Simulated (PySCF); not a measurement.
## A survey of ²⁹Si NMR shifts

PySCF 2.14.0 with density-fitted response routines calculation with NMR shieldings at PBE0/pcSseg-1/GIAO and coordinates at the GFN2-xTB level; one averaged value for each set of equivalent atoms, gas phase, non-relativistic, a single conformation.

Shieldings were converted by a linear fit to measured shifts: ²⁹Si (scatter 8.9 ppm rms, 25.8 ppm with the 6 outliers that the fit left out vs TMS, solution or neat liquid). Occasional misses reach two or three times the rms, and more in compound classes unlike the fitted ones.

Q: Give the ²⁹Si shifts of `CC(=O)[C@@H]1[SiH2][C@H]1O[SiH3]`, `CC(C)(C)S[SiH2]N[SiH3]`, `C=N[SiH2][SiH2]O[SiH3]`, `C=CC#C[SiH2]C`, `CS[C@@H]1CCO[Si@H]1O[SiH3]`.

A: 
```tsv
compound	environment	δ (ppm)
[CH3:1][C:2](=[O:3])[C@@H:4]1[SiH2:5][C@H:6]1[O:7][SiH3:8]	Si8: silicon bonded to O, 3 H	-37.1
[CH3:1][C:2](=[O:3])[C@@H:4]1[SiH2:5][C@H:6]1[O:7][SiH3:8]	Si5: silicon bonded to 2 C, 2 H, in a 3-membered ring	-100.2
[CH3:1][C:2]([CH3:3])([CH3:4])[S:5][SiH2:6][NH:7][SiH3:8]	Si6: silicon bonded to N, S, 2 H	-30.1
[CH3:1][C:2]([CH3:3])([CH3:4])[S:5][SiH2:6][NH:7][SiH3:8]	Si8: silicon bonded to N, 3 H	-53.6
[CH2:1]=[N:2][SiH2:3][SiH2:4][O:5][SiH3:6]	Si4: silicon bonded to O, Si, 2 H	-32.3
[CH2:1]=[N:2][SiH2:3][SiH2:4][O:5][SiH3:6]	Si6: silicon bonded to O, 3 H	-42.8
[CH2:1]=[N:2][SiH2:3][SiH2:4][O:5][SiH3:6]	Si3: silicon bonded to N, Si, 2 H	-56.8
C=CC#C[SiH2]C	silicon bonded to 2 C, 2 H	-64.2
[CH3:1][S:2][C@@H:3]1[CH2:4][CH2:5][O:6][Si@H:7]1[O:8][SiH3:9]	Si7: silicon bonded to C, 2 O, H, in a 5-membered ring	-15.1
[CH3:1][S:2][C@@H:3]1[CH2:4][CH2:5][O:6][Si@H:7]1[O:8][SiH3:9]	Si9: silicon bonded to O, 3 H	-40.9
```

Q: Order these by ²⁹Si shift, lowest first.
A. CS(=O)(=O)C1C[SiH2][SiH2]C1
B. C=N[Si@](N)(P)N(C)C
C. CC(=S)[C@@H]1C[Si@H](F)CC1=S

A: A (-66.6 ppm, silicon bonded to C, Si, 2 H, in a 5-membered ring), B (-17.5 ppm, silicon bonded to 3 N, P), C (9.8 ppm, silicon bonded to 2 C, F, H, in a 5-membered ring).

Run times: 8 timed runs behind this (PBE0/pcSseg-1 NMR shielding; inputs of 14 to 23 atoms) took 52 s to 2.4 min of wall time each (median 85 s), on one thread of various Arm Neoverse and Intel Xeon processors. The hosts were shared with other jobs, which can slow a run.
